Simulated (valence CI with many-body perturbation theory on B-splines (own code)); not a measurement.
**Level structure of At12+**

Calculated by valence CI with perturbative core correlation (CI+MBPT): five valence electrons over a frozen Dirac-Fock core [Xe] 4f14, radial functions for each j: 7 s, 7 p, 8 d, 6 f, 4 g, 1 h, with the one-electron correlation potential Σ1 (screened to all orders), the two-electron term Σ2, the three-electron term Σ3, Breit, model QED; selected single and double excitations, second order for the rest, scaled by the run's own slope (own B-spline code, finite nucleus).

No measured spectrum was set against this ion. As an estimate, terms of the open shell hold to 2 to 4 % of their energy, and close levels can change places. Among the levels kept, up to 970 cm⁻¹ of a level comes from second order outside the variational space, and about a tenth of that is noise between levels of different J, which matters for small intervals. Excitations out of the core, of the other parity, are not computed and may begin above about 56.7 eV (a cautious bound); beyond it only levels of the ground parity were kept, without lifetimes.

Levels 91 to 100 of 100, with energies above the lowest level, (5d3/2^4 5d5/2) J=5/2. "Leading %" is the weight of the configuration and term that name the level; weights of strongly mixed levels are sums over their largest components and can fall short. In the jj column 3d3/2^4 stands for four electrons in 3d with j = 3/2.

```json
{"No.": "91", "Configuration": "5d4 6s", "Term": "2G", "J": "9/2", "E (cm⁻¹)": "577970", "Leading %": "79", "Second component": "14 % 5d4 6s 4F", "Leading jj": "5d3/2 5d5/2^3 6s (85 %)"}
{"No.": "92", "Configuration": "5d4 6s", "Term": "2G", "J": "7/2", "E (cm⁻¹)": "580430", "Leading %": "67", "Second component": "22 % 5d4 6s 2F", "Leading jj": "5d3/2 5d5/2^3 6s (84 %)"}
{"No.": "93", "Configuration": "5d4 6s", "Term": "2D", "J": "5/2", "E (cm⁻¹)": "581230", "Leading %": "56", "Second component": "21 % 5d4 6s 2F", "Leading jj": "5d3/2 5d5/2^3 6s (63 %)"}
{"No.": "94", "Configuration": "5d4 6s", "Term": "2P", "J": "1/2", "E (cm⁻¹)": "583260", "Leading %": "74", "Second component": "18 % 5d4 6s 2S", "Leading jj": "5d3/2 5d5/2^3 6s (65 %)"}
{"No.": "95", "Configuration": "5d4 6s", "Term": "2D", "J": "3/2", "E (cm⁻¹)": "584170", "Leading %": "50", "Second component": "37 % 5d4 6s 2P", "Leading jj": "5d3/2 5d5/2^3 6s (61 %)"}
{"No.": "96", "Configuration": "5d4 6s", "Term": "4F", "J": "9/2", "E (cm⁻¹)": "587000", "Leading %": "48", "Second component": "31 % 5d4 6s 2G", "Leading jj": "5d5/2^4 6s (85 %)"}
{"No.": "97", "Configuration": "5d4 6s", "Term": "2F", "J": "7/2", "E (cm⁻¹)": "595050", "Leading %": "51", "Second component": "25 % 5d4 6s 2G", "Leading jj": "5d5/2^4 6s (82 %)"}
{"No.": "98", "Configuration": "5d4 6s", "Term": "2D", "J": "5/2", "E (cm⁻¹)": "608170", "Leading %": "62", "Second component": "13 % 5d4 6s 2F", "Leading jj": "5d5/2^4 6s (61 %)"}
{"No.": "99", "Configuration": "5d4 6s", "Term": "2D", "J": "3/2", "E (cm⁻¹)": "608870", "Leading %": "68", "Second component": "12 % 5d4 6s 4F", "Leading jj": "5d5/2^4 6s (66 %)"}
{"No.": "100", "Configuration": "5d4 6s", "Term": "2S", "J": "1/2", "E (cm⁻¹)": "643900", "Leading %": "67", "Second component": "18 % 5d4 6s 4P", "Leading jj": "5d5/2^4 6s (72 %)"}
```

The calculation behind this needed 26 min (wall time) on one thread of Intel Xeon at 2.3 GHz. The host was shared, so the time is rough.
